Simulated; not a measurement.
Values are calculated unless marked as measured or tabulated.
Task: Isoelectronic series with 30 electrons, each ion in its NIST ground configuration. Level of theory: scalar-relativistic Kohn-Sham, LDA (Slater exchange, Perdew-Wang correlation), spin-polarised, spherical densities, finite nucleus; Fermi nuclear charge, rms radius of each element as measured or else 0.836 A^(1/3) + 0.57 fm (a radial shooting solver on a logarithmic mesh with Libxc functionals). Total energies (hartree) and orbital eigenvalues (eV):

ion,configuration,E (hartree),4s,3d,3p
Zn,[Ar] 3d10 4s2,-1793.31147,-6.2195,-10.4247,-83.2636
As3+,[Ar] 3d10 4s2,-2255.69854,-44.8604,-75.2768,-167.9434
Kr6+,[Ar] 3d10 4s2,-2776.95285,-102.8439,-173.7789,-287.2621
Mo12+,[Ar] 3d10 4s2,-3997.56893,-270.4996,-459.1902,-616.4251
Rh15+,[Ar] 3d10 4s2,-4698.27050,-379.5426,-644.3999,-824.7726
Cd18+,[Ar] 3d10 4s2,-5460.35421,-505.4004,-857.5201,-1062.096
Sb21+,[Ar] 3d10 4s2,-6284.81176,-648.2146,-1098.421,-1328.464
Xe24+,[Ar] 3d10 4s2,-7172.74419,-808.1942,-1367.044,-1624.032
La27+,[Ar] 3d10 4s2,-8125.3866,-985.6043,-1663.374,-1949.018
Nd30+,[Ar] 3d10 4s2,-9144.1000,-1180.760,-1987.426,-2303.686
Eu33+,[Ar] 3d10 4s2,-10230.3519,-1394.024,-2339.238,-2688.342
Dy36+,[Ar] 3d10 4s2,-11385.8484,-1625.815,-2718.863,-3103.326
Tm39+,[Ar] 3d10 4s2,-12612.4580,-1876.609,-3126.370,-3549.012
Re45+,[Ar] 3d10 4s2,-15287.1947,-2437.377,-4025.366,-4534.154
Pt48+,[Ar] 3d10 4s2,-16740.1146,-2748.623,-4517.045,-5074.523
Tl51+,[Ar] 3d10 4s2,-18273.6955,-3081.421,-5036.988,-5647.419
Po54+,[Ar] 3d10 4s2,-19890.9637,-3436.610,-5585.311,-6253.383
Fr57+,[Ar] 3d10 4s2,-21595.3056,-3815.133,-6162.141,-6892.991
Th60+,[Ar] 3d10 4s2,-23390.8086,-4218.097,-6767.605,-7566.850
Np63+,[Ar] 3d10 4s2,-25282.3928,-4646.812,-7401.830,-8275.596

Estimate the row of Hf42+ ([Ar] 3d10 4s2).

Result: E (hartree) -13912.1161; 4s -2146.927; 3d -3561.842; 3p -4025.809.

Timing: 21 timed runs behind this took 0.11 to 0.13 s of wall time each (median 0.12 s), on one thread (processor not recorded).
